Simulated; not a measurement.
Computed with an electronic-structure code on PBE0-D4/def2-TZVP structures; ΔE is electronic, products minus reactants. CBS: MP2 limit from def2 TZ/QZ plus the TZ coupled-cluster correction, frozen cores. This one scheme is used for every species. DFT in def2-TZVPP. B3LYP here is the variant with VWN-RPA as its local correlation; programs differ in this. One conformer a species, not always the lowest.

`CS[SiH2]O` + `OC(O)F` → `O[SiH2]OC(O)F` + CH₃SH  (ligand exchange at the Si–S bond)

| level | ΔE (kJ/mol) | difference from CCSD(T)/CBS |
| --- | --- | --- |
| ωB97X-V | -46.5 | -2.0 |
| r2SCAN | -42.1 | 2.4 |
| PBE0 | -34.8 | 9.7 |
| B3LYP | -48.3 | -3.8 |
| MP2/def2-TZVPP | -44.4 | 0.1 |
| SCS-MP2/def2-TZVPP | -49.4 | -4.9 |
| CCSD(T)/def2-TZVPP | -47.5 | -3.0 |
| MP2/def2-QZVPP | -43.2 | 1.3 |
| MP2/CBS(def2) | -41.4 | 3.1 |
| CCSD/CBS(def2) | -47.1 | -2.6 |
| CCSD(T)/CBS | -44.5 | 0 |

Largest T1 diagnostic among the species: 0.012.

From PBE to PBE0 (25 % exact exchange), in def2-TZVPP and without D4, ΔE moves by −3.4 kJ/mol. In def2-TZVPP, CCSD(T) changes the Hartree–Fock value by +12.7 kJ/mol (the triples alone add +2.6 kJ/mol) and MP2 changes it by +15.7 kJ/mol.

CCSD(T)/CBS has its own doubt, a few kJ/mol and more with outer-core shells, so smaller differences from it don't rank the levels.

Wall times of runs on species here (6 to 11 atoms): PBE0-D4/def2-TZVPP single point (4 runs), 0.35 to 4.5 s each; CCSD(T)/def2-TZVPP single point (4 runs), 1.4 s to 5.9 min each. They ran on 2 to 4 threads of Arm Neoverse V1 or Intel Xeon 6975P-C. The hosts were shared, and the program was a development build.
